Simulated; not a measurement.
Final energies of [Al(Me)2]+ ([CH3][Al+][CH3]) in kcal/mol relative to the state "singlet", each level at its own relaxed geometry (unnamed code in def2-TZVP; open shells unrestricted; singlets unrestricted at r2SCAN, unrestricted at B3LYP (VWN5), unrestricted at PBE0). An optimiser finds the nearest stationary point, so a lower structure may exist.

The multiplicity alone is fixed; the levels may sit in different spatial states of the open shells.

The structure taken as zero, at PBE0/def2-TZVP:

```xyz
9

Al     0.0005     0.0028     0.0011
C      1.4660     0.1961    -1.1997
H      2.1485    -0.6537    -1.1047
H      2.0189     1.1144    -0.9806
H      1.1070     0.2423    -2.2322
C     -1.4660    -0.1955     1.2000
H     -2.0121    -1.1178     0.9807
H     -2.1539     0.6496     1.1023
H     -1.1089    -0.2380     2.2333
```
Charge +1, spin multiplicity 1.

Some of these ends are very flat (a mode under 20 cm⁻¹), so their symmetry is not resolved and earns no star.

```csv
state,ends at PBE0 as,r2SCAN,B3LYP (VWN5),PBE0
singlet,"bonds of the start, linear (D3d)",0.0,0.0,0.0
triplet,"bonds of the start, bent, 94° (C1)",59.4,61.8,62.4
```
